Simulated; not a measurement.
Ti(NMeEt)Cl3 (C₃H₈Cl₃NTi). The state is a singlet with charge 0. Geometry PBE0-D4/def2-SVP.

Cartesian coordinates in Å:
```
Ti -1.5204 -1.3693 -0.0948
N -0.3120 -0.0850 0.3323
C -0.9177 1.2081 0.5587
C 1.1355 -0.1621 0.4166
C 1.8381 0.3959 -0.8124
H -0.6806 1.5764 1.5729
H -0.5806 1.9511 -0.1849
H -2.0153 1.1433 0.4806
H 1.4575 0.3788 1.3263
H 1.4154 -1.2161 0.5583
H 2.9290 0.3203 -0.6911
H 1.5513 -0.1714 -1.7104
H 1.5943 1.4551 -0.9828
Cl -2.5567 -0.6850 -1.9088
Cl -2.9371 -1.5263 1.5803
Cl -0.4010 -3.2137 -0.4407
```

Task: Estimate the orbital energies around the gap (eV) with PBE-D4/def2-SVP, PBE-D4/def2-TZVPD, r2SCAN-D4/def2-TZVPD, B97M-V/def2-TZVP, PBE0-D4/def2-TZVP.

Result: 
| orbital | PBE-D4/def2-SVP | PBE-D4/def2-TZVPD | r2SCAN-D4/def2-TZVPD | B97M-V/def2-TZVP | PBE0-D4/def2-TZVP |
| --- | --- | --- | --- | --- | --- |
| HOMO−5 | -8.18 | -8.41 | -8.76 | -8.84 | -9.84 |
| HOMO−4 | -7.88 | -8.09 | -8.43 | -8.53 | -9.49 |
| HOMO−3 | -7.72 | -7.97 | -8.31 | -8.40 | -9.37 |
| HOMO−2 | -7.60 | -7.85 | -8.19 | -8.29 | -9.24 |
| HOMO−1 | -7.33 | -7.59 | -7.94 | -8.02 | -8.92 |
| HOMO | -6.18 | -6.36 | -6.60 | -6.70 | -7.61 |
| LUMO | -3.61 | -3.79 | -3.72 | -3.71 | -2.81 |
| LUMO+1 | -3.19 | -3.38 | -3.35 | -3.39 | -2.53 |
| LUMO+2 | -2.82 | -3.02 | -2.99 | -3.03 | -2.18 |
| LUMO+3 | -2.24 | -2.44 | -2.42 | -2.46 | -1.66 |
| LUMO+4 | -1.87 | -2.11 | -2.04 | -2.12 | -1.31 |
| LUMO+5 | -0.27 | -0.71 | -0.07 | -0.27 | 0.33 |

Wall time of the runs with 16 atoms in the input: PBE-D4/def2-SVP single point, 4 s; PBE-D4/def2-TZVPD single point, 13 s; PBE0-D4/def2-TZVP single point, 16 s; r2SCAN-D4/def2-TZVPD single point, 26 s; B97M-V/def2-TZVP single point, 34 s. They ran on 4 threads of Arm Neoverse V2. Each time covers all that its run computed. The hosts were shared, so the times are rough. The program was a development build.
